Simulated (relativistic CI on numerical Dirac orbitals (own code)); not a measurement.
**Radial parameters of Mt77+**

Method of calculation: Dirac-Coulomb-Breit CI, separate exchange-only KLI orbitals for each configuration, model QED (radiative potential, 1s self-energy scaled to tabulated hydrogen-like ionisation energies), unscaled Slater integrals (own radial code, finite nucleus).

Slater integrals F^k, G^k are unscaled and averaged over j, outside the closed core [Ar] 3d10; ζ comes from projecting the Hamiltonian with its Breit term on Σ l·s of the shell.

- 4s2 4p2: F^2(4p,4p) = 421230, ζ(4p) = 4.3888e+06 cm⁻¹; <r>(4p) = 0.2339, <r^2>(4p) = 0.06252 (bohr units).
- 4s2 4p 4d: ζ(4p) = 4.3922e+06, F^2(4p,4d) = 417680, G^1(4p,4d) = 506850, G^3(4p,4d) = 325640, ζ(4d) = 481300 cm⁻¹; <r>(4p) = 0.2339, <r^2>(4p) = 0.06254, <r>(4d) = 0.2343, <r^2>(4d) = 0.06305 (bohr units).
- 4s 4p3: F^2(4p,4p) = 421250, G^1(4s,4p) = 544860, ζ(4p) = 4.3862e+06 cm⁻¹; <r>(4s) = 0.2199, <r^2>(4s) = 0.05475, <r>(4p) = 0.2338, <r^2>(4p) = 0.06251 (bohr units).

Averages of the first 10 configurations, taken without configuration mixing, which lowers the lowest level and can move excited configurations by several eV; other configurations of the list can lie among them:

| Configuration | Parity | States | Average energy above the lowest level (eV) |
| --- | --- | --- | --- |
| 4s2 4p2 | even | 15 | 1085.4 |
| 4s2 4p 4d | odd | 60 | 1740.0 |
| 4s 4p3 | odd | 40 | 1835.1 |
| 4s2 4d2 | even | 45 | 2400.2 |
| 4s2 4p 4f | even | 84 | 2131.6 |
| 4p4 | even | 15 | 2603.8 |
| 4s 4p2 4d | even | 300 | 2481.5 |
| 4s2 4f2 | even | 91 | 3180.3 |
| 4s 4p2 4f | odd | 420 | 2873.2 |
| 4p2 4d2 | even | 675 | 3886.2 |

Run time: the calculation behind this needed 1.1 s of wall time on one thread (processor not recorded).
